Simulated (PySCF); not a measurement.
Identify the unknown among the candidates.

All candidates are C8H12O.

| technique | computed result |
| --- | --- |
| Rotational structure | rotational constants A, B, C: 3.212, 1.020, 0.868 GHz [GFN2-xTB] |
| NMR, other nuclei | isotropic shieldings of nuclei other than C and H, by class: -279 (1 O) ppm [GIAO PBE0/pcSseg-1] |
| 13C NMR | chemical shifts (computed TMS as zero) by class: 210.3 (1 C), 196.4 (1 C), 133.8 (1 C), 37.2 (1 C), 36.7 (1 C), 34.3 (1 C), 23.9 (2 C) ppm [GIAO PBE0/pcSseg-1] |
| 1H NMR | chemical shifts (computed TMS as zero) by class: 6.03 (1 H), 2.56 (2 H), 2.32 (2 H), 2.29 (1 H), 1.25 (6 H) ppm [GIAO PBE0/pcSseg-1] |
| Dipole | 4.48 D [PBE0/pcSseg-1] |

Electronic properties: PySCF, gas phase, density fitting. Levels stand in brackets. Isolated species at its GFN2-xTB geometry (one conformer only). NMR classes are plain means over equivalent atoms (diastereotopic ones count apart unless rotation or inversion swaps them), as if these changed places fast.

Question: Which candidate is it?
A. `CC(C)C1=CC(=O)CC1`
B. `COC[C@]12C[C@@H]3[C@H](C1)[C@@H]32`
C. `CC(C)(C)c1ccco1`
D. `CC#CC(C)(C)C(C)=O`

Answer: A. It is `CC(C)C1=CC(=O)CC1`. Numbering: `[CH3:1][CH:2]([CH3:3])[C:4]1=[CH:5][C:6](=[O:7])[CH2:8][CH2:9]1`. Its formula, C8H12O, gives 3 degrees of unsaturation: 1 ring and 2 π bonds in the structure found. 8 carbons fall into 7 classes; from least to most shielded: ketone carbonyl carbon [C6] (210.3 ppm), fully substituted alkene carbon [C4] (196.4 ppm), alkene CH carbon [C5] (133.8 ppm), sp3 carbon next to a carbonyl [C8] (37.2 ppm), allylic carbon [C2] (36.7 ppm), allylic carbon [C9] (34.3 ppm), methyl carbon [C1/C3] (23.9 ppm, 2 C, up to 2.1 ppm apart in this geometry). Hydrogen classes from least to most shielded: 1 H on an alkene CH carbon, C5 (6.03 ppm), 2 H on an allylic carbon, C9 (2.56 ppm), 2 H on an sp3 carbon next to a carbonyl, C8 (2.32 ppm), 1 H on an allylic carbon, C2 (2.29 ppm), 6 H on 2 methyl carbons, C1/C3 (1.25 ppm, a mean of values up to 0.7 ppm apart in this geometry). The other shieldings belong to: -279 ppm, ketone oxygen [O7]. The optimised geometry has point group C1 and is an asymmetric top.

The others, at the same levels:
- `CC#CC(C)(C)C(C)=O` fails: its computed 13C shifts are 216.9 (1 C), 91.5 (1 C), 87.8 (1 C), 43.8 (1 C), 31.1 (1 C), 29.0 (2 C), 4.8 (1 C) ppm, 1H shifts are 2.52 (3 H), 2.04 (3 H), 1.32 (6 H) ppm and rotational constant A is 2.422 GHz (against 3.212 GHz).
- `COC[C@]12C[C@@H]3[C@H](C1)[C@@H]32` fails: it has 6 carbon classes against 7; its computed 13C shifts are 80.0 (1 C), 61.7 (1 C), 49.9 (1 C), 41.1 (2 C), 33.6 (1 C), 18.3 (2 C) ppm, 1H shifts are 3.48 (3 H), 3.37 (2 H), 2.65 (1 H), 2.13 (2 H), 1.90 (2 H), 1.68 (2 H) ppm and rotational constant A is 4.445 GHz (against 3.212 GHz).
- `CC(C)(C)c1ccco1` fails: it has 6 carbon classes against 7; its computed 13C shifts are 169.8 (1 C), 145.4 (1 C), 116.9 (1 C), 109.1 (1 C), 35.6 (1 C), 30.6 (3 C) ppm, 1H shifts are 7.47 (1 H), 6.53 (1 H), 6.28 (1 H), 1.34 (9 H) ppm and smallest rotational constant is 1.108 GHz (against 0.868 GHz).

Each candidate is one conformer, not necessarily the lowest. Dipoles, sizes and rotational constants follow the conformer. The torsions of the flexible species, by atom-mapped SMILES:
- `[CH3:1][CH:2]([CH3:3])[C:4]1=[CH:5][C:6](=[O:7])[CH2:8][CH2:9]1`: C1–C2–C4–C5 -22°
- `[CH3:1][C:2]#[C:3][C:4]([CH3:5])([CH3:6])[C:7]([CH3:8])=[O:9]`: C3–C4–C7–C8 26°
- `[CH3:1][O:2][CH2:3][C@:4]12[CH2:5][C@@H:6]3[C@H:7]([CH2:8]1)[C@H:9]23`: C1–O2–C3–C4 180°, O2–C3–C4–C5 66°
- `[CH3:1][C:2]([CH3:3])([CH3:4])[c:5]1[cH:6][cH:7][cH:8][o:9]1`: C1–C2–C5–C6 -120°

Cost: 4 timed runs behind this (PBE0/pcSseg-1 NMR shielding; inputs of 21 atoms) took 34 to 88 s of wall time each, on one thread of Arm Neoverse N1 (where recorded). Some hosts were shared, so the times are rough.
